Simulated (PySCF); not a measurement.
Molecule: allyl acetate, C5H8O2.

Atoms are numbered as in `[CH2:1]=[CH:2][CH2:3][O:4][C:5]([CH3:6])=[O:7]`; H(Xn) means a hydrogen on atom n. Ha(C1) is cis to C3; Hb(C1) is trans to C3.

Geometry PBE0-D3(BJ)/def2-SVP throughout; GIAO in PySCF, gas phase, one conformer, non-relativistic; equivalent atoms averaged; functional PBE0.

For orientation, STO-3G gives these absolute shieldings σ: C5 121.0, C1 124.6, C2 125.4, C6 213.7, O7 -55.2, O4 227.7, H(C2) 27.06, Ha(C1) 27.14, H(C6) 30.76 ppm.

A run gave: C5 30.2, C1 69.3, C2 62.1, C6 174.6, O7 -64.6, O4 137.7, H(C2) 25.55, Ha(C1) 25.72, H(C6) 29.63 ppm (absolute shieldings σ).

**Question.** Which basis set was used in that run?
A. IGLO-III
B. 6-31G*
C. aug-cc-pVDZ
D. pcSseg-1
E. def2-SVP

**Answer.** E. C5 tells them apart best: def2-SVP gives 30.2, aug-cc-pVDZ gives 27.1, pcSseg-1 gives 11.0, 6-31G* gives 36.0, IGLO-III gives 7.3 ppm.

Timing: 6 timed runs behind this (inputs of 15 atoms) took 4 to 52 s of wall time each (median 15 s), on one thread (processor not recorded). Of these: PBE0/STO-3G NMR shielding, 4 s; PBE0/IGLO-III NMR shielding, 52 s. The times give a sense of scale, and aren't a controlled comparison.
